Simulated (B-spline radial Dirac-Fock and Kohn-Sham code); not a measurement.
**Binding energies of Pu⁶⁹⁺ at several levels of theory**

System: Pu⁶⁹⁺, configuration 1s2 2s2 2p6 3s2 3p6 3d7.

The density-functional columns are spherical, spin-unpolarised Dirac-Kohn-Sham results without Breit or QED terms: −ε is minus the orbital energy of the initial state and ΔSCF the difference of two total energies. The reference in the last column comes from relaxed Dirac-Fock hole states (ΔSCF) with Breit and QED corrections and a finite nucleus. All numbers are from a radial atomic solver, in eV; a selection of levels is shown. For the 1s level of heavy atoms much of the gap between ΔSCF and the reference is the Breit and QED part, -792.7 eV here; for other levels the error of the functional can be larger.

| level | LDA −ε | LDA ΔSCF | Dirac-Fock |
| --- | --- | --- | --- |
| K (1s) | 126833.7 | 127684.6 | 126889.4 |
| L1 (2s) | 27855.9 | 28058.0 | 28070.2 |
| L2 (2p1/2) | 27123.6 | 27376.4 | 27260.5 |
| L3 (2p3/2) | 22829.8 | 23033.4 | 23010.2 |
| M1 (3s) | 10349.3 | 10433.1 | 10469.8 |
| M2 (3p1/2) | 10035.9 | 10125.6 | 10122.9 |
| M3 (3p3/2) | 8960.8 | 9040.4 | 9052.8 |
| M4,5 (3d) | 8362.8 | 8453.6 | 8445.7 |

Values without a named source are computed, but for edge energies of neutral atoms, which are taken from tables.
